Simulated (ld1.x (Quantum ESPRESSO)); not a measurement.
## Configuration tests for Fr (TM)

Fr (Z = 87), norm-conserving Troullier–Martins (Kleinman–Bylander form), made with ld1.x (Quantum ESPRESSO) 7.5 (LDA (PZ), scalar-relativistic). Core [Xe] 4f14 5d10, reference 6s2 6p6 6d0 7s1 7p0. Waves: 6s (bound): rc 0.90 bohr; 6p (bound): rc 2.95 bohr; 6d (bound, empty): rc 4.20 bohr. Local part: the d channel. Core correction: a·sin(br)/r model core, default radius (core density twice the valence density).

Occupied shells without a wave of their own: 7s. They enter only through the test configuration that unscreens the potential, and ld1.x also counts them in the model core charge.

Energies are relative to the spin-unpolarised reference configuration 6s2 6p6 6d0 7s1 7p0; without spin polarisation the order of configurations can differ from experiment. Spin-polarised rows fill each open shell by Hund’s rule, majority spin first. Not all tests gave a result: 1 of 9 tests not solved or not reliable. Left out of the table: 6s2 6p6 6d1 7s0 7p0 (solver errors, printed error -1.2 eV).

ld1.x takes every shell without a wave as core, so the model core holds the 7s electrons as well and exchange and correlation see them twice. This cancels in the reference configuration, but the file is broken for other ones, and its errors say nothing about a proper core correction.

| valence configuration | charge | ΔE all-electron (eV) | error AE − PS (meV) |
| --- | --- | --- | --- |
| 6s2 6p6 6d0 7s0 7p0 | +1 | 4.193 | +383 |
| 6s2 6p6 6d0 7s0.5 7p0 | +0.5 | 1.627 | +202 |
| 6s2 6p6 6d0 7s0 7p1 | 0 | 1.731 | +369 |
| 6s1 6p6 6d0 7s1 7p0 | +1 | 33.586 | +9792 |
| 6s2 6p6 6d0.5 7s0.5 7p0 | 0 | 1.001 | -263 |
| 6s2 6p5 6d0 7s1 7p0 | +1 | 16.448 | +378 |
| 6s2 6p6 6d0 7s1 7p0 (spin-polarised) | 0 | -0.104 | -34 |
| 6s2 6p6 6d0 7s0.5 7p0 (spin-polarised) | +0.5 | 1.593 | +189 |

Levels in the configuration 6s2 6p6 6d0 7s0 7p0:

```tsv
level	all-electron (eV)	pseudo (eV)
6s	-34.048	-24.542
6p	-17.611	-17.307
```

These tests converged, but a pseudo level misses the all-electron one widely, so the file describes the atom poorly there or has found another state: 6s2 6p6 6d0 7s0 7p0: 6s by 9.5 eV; 6s2 6p6 6d0 7s0.5 7p0: 6s by 9.3 eV; 6s2 6p6 6d0 7s0 7p1: 6s by 9.6 eV; 6s1 6p6 6d0 7s1 7p0: 6s by 9.5 eV; 6s2 6p6 6d0.5 7s0.5 7p0: 6s by 8.1 eV; 6s2 6p5 6d0 7s1 7p0: 6s by 9.3 eV. ld1.x printed “convergence not achieved” for 1 of the counted tests; its residual had stalled under 1e-8, short of the target of 1e-14.

A Bessel basis up to 400 Ry misses an occupied level by 1.35 Ry, so cutoffs and ghosts were not judged. The potential misses its own reference levels by up to 9.2 eV, so it is not fit for use.

The run behind this needed 3.6 s of wall time on one thread (processor not recorded).
